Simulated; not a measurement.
The numbers below are computed, except where a source is named.
Es, configuration [Rn] 5f11 7s2 (the NIST ground configuration).

Code: a radial shooting solver on a logarithmic mesh with Libxc functionals. Model: Dirac Kohn-Sham, PBEsol, spin-unpolarised, spherical densities, finite nucleus; open shells are shared between the two j in proportion to 2j + 1; Fermi nuclear charge, rms radius 5.85 fm (estimated from 0.836 A^(1/3) + 0.57 fm).

Energy parts (eV):
total: -924142.83
kinetic: 1180874.97
electron-nucleus: -2431535.52
Hartree: 341265.12
exchange-correlation: -14747.40

Orbitals (lengths in bohr, moments of r in powers of bohr; r(max) is where P^2 peaks):
| orbital | occ. | eigenvalue (eV) | <r^4> | <1/r> | r(max) | <r> |
|---|---|---|---|---|---|---|
| 1s1/2 | 2 | -138544.1 | 1.316e-07 | 140.5 | 0.007069 | 0.01221 |
| 2s1/2 | 2 | -26624.72 | 0.00001714 | 36.17 | 0.04327 | 0.05033 |
| 2p1/2 | 2 | -25780.34 | 9.528e-06 | 36.23 | 0.03013 | 0.04025 |
| 2p3/2 | 4 | -20234.23 | 0.00002060 | 24.82 | 0.04002 | 0.05149 |
| 3s1/2 | 2 | -6873.790 | 0.0006086 | 13.04 | 0.1227 | 0.1315 |
| 3p1/2 | 2 | -6478.732 | 0.0005071 | 12.97 | 0.1129 | 0.1229 |
| 3p3/2 | 4 | -5176.528 | 0.0008871 | 9.939 | 0.1324 | 0.1430 |
| 3d3/2 | 4 | -4551.555 | 0.0005503 | 9.844 | 0.1011 | 0.1227 |
| 3d5/2 | 6 | -4299.292 | 0.0006423 | 9.283 | 0.1062 | 0.1285 |
| 4s1/2 | 2 | -1822.138 | 0.01191 | 5.597 | 0.2720 | 0.2840 |
| 4p1/2 | 2 | -1638.231 | 0.01186 | 5.494 | 0.2671 | 0.2809 |
| 4p3/2 | 4 | -1286.273 | 0.01950 | 4.454 | 0.3040 | 0.3194 |
| 4d3/2 | 4 | -994.7128 | 0.01958 | 4.282 | 0.2906 | 0.3133 |
| 4d5/2 | 6 | -931.8603 | 0.02233 | 4.084 | 0.3009 | 0.3244 |
| 4f5/2 | 6 | -547.5446 | 0.02107 | 3.843 | 0.2515 | 0.3076 |
| 4f7/2 | 8 | -530.1986 | 0.02242 | 3.769 | 0.2559 | 0.3129 |
| 5s1/2 | 2 | -416.1312 | 0.1960 | 2.538 | 0.5544 | 0.5786 |
| 5p1/2 | 2 | -340.4335 | 0.2268 | 2.428 | 0.5658 | 0.5962 |
| 5p3/2 | 4 | -249.9208 | 0.3785 | 2.029 | 0.6396 | 0.6775 |
| 5d3/2 | 4 | -138.8704 | 0.5906 | 1.810 | 0.6784 | 0.7426 |
| 5d5/2 | 6 | -125.4509 | 0.6873 | 1.730 | 0.7017 | 0.7707 |
| 6s1/2 | 2 | -57.6695 | 4.890 | 1.052 | 1.166 | 1.281 |
| 6p1/2 | 2 | -35.3131 | 8.096 | 0.9303 | 1.264 | 1.431 |
| 6p3/2 | 4 | -21.5544 | 17.59 | 0.7514 | 1.484 | 1.719 |
| 5f5/2 | 4.71429 | -5.4598 | 6.789 | 1.190 | 0.8400 | 1.140 |
| 7s1/2 | 2 | -4.0480 | 471.8 | 0.3227 | 3.243 | 3.876 |
| 5f7/2 | 6.28571 | -3.6775 | 9.304 | 1.147 | 0.8582 | 1.193 |

The highest occupied level is 5f7/2 at -3.677 eV. The density falls to 0.001 e/bohr^3 at r = 5.05 bohr. The electron density at the nucleus is 1.119e+07 e/bohr^3. For comparison, the ionisation energy in NIST's Atomic Spectra Database is 6.368 eV (measured). In exact Kohn-Sham theory the highest level is minus the ionisation energy, but local and semilocal functionals leave it too shallow, through self-interaction and a potential that decays too fast; potentials with the right tail come closer. Summed over all electrons, <r^2> = 89.20 bohr^2, which gives a Langevin (diamagnetic) susceptibility term of -70.6 x 10^-6 cm^3/mol.

Beside tabulated values, note that spin-unpolarised runs miss the spin-polarisation part of the exchange energy of open shells.

Cost: the run behind this needed 0.22 s (wall time) on one thread of Arm Neoverse V1. The host was shared, so the time is rough.
